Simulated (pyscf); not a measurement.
# HO–HfH(OH)–Cl, singlet

Gas-phase minimum from PySCF at ωB97X-D3(BJ)/def2-SVP, one conformer. 

```
Hf
O 1 1.9097
H 2 0.9563 1 172.25
O 1 1.9097 2 113.40 3 25.02
H 4 0.9563 1 172.01 2 -31.02
H 1 1.8445 2 104.56 3 138.35
Cl 1 2.3670 6 107.54 2 -120.28
```
Charge 0, spin multiplicity 1.

Properties at ωB97X-D3(BJ)/def2-SVP:

```
Property                                                                                                                                                                                           Value
---------------------------------------------------------------------------------------------------------------------  ---------------------------------------------------------------------------------
Harmonic wavenumbers, unscaled                                                                                         121, 124, 163, 273, 350, 370, 375, 396, 538, 554, 734, 743, 1785, 4033, 4037 cm⁻¹
Zero-point energy                                                                                                                                                                          20.9 kcal/mol
Rotational symmetry number                                                                                                                                                                             1
Entropy of this conformer at 298 K and 1 atm, rigid rotor and harmonic oscillator, modes under 100 cm⁻¹ raised to 100                                                                    359.5 J/(mol K)
Dipole moment                                                                                                                                                                                     3.82 D
```

Single-point totals, which compare only within one level (frozen core for MP2 and CC):

```
level                   total energy (hartree)
----------------------  ----------------------
ωB97X-D3(BJ)/def2-TZVP              -660.83289
PBE/def2-TZVP                       -660.43350
r²SCAN/def2-TZVP                    -660.68475
B3LYP-D3(BJ)/def2-TZVP              -660.81020
PBE0-D3(BJ)/def2-TZVP               -660.43890
M06-2X/def2-TZVP                    -660.59496
ωB97M-D3(BJ)/def2-TZVP              -660.81072
HF/def2-TZVPP                       -658.76180
MP2/def2-TZVPP                      -659.75664
CCSD/def2-TZVPP                     -659.77511
CCSD(T)/def2-TZVPP                  -659.81496
```

Soft torsions are taken as harmonic, which can shift the entropy by several J/(mol K). The CCSD(T) − MP2 part came from the unnamed code, without density fitting, on the same reference. The frozen core leaves the outer d or s,p core shells of the metals and heavy elements correlated in the MP2 and CC values, and def2-TZVPP describes them poorly, so these totals are far from the basis limit. Elements past Kr carry the def2 core potentials, without spin-orbit coupling.
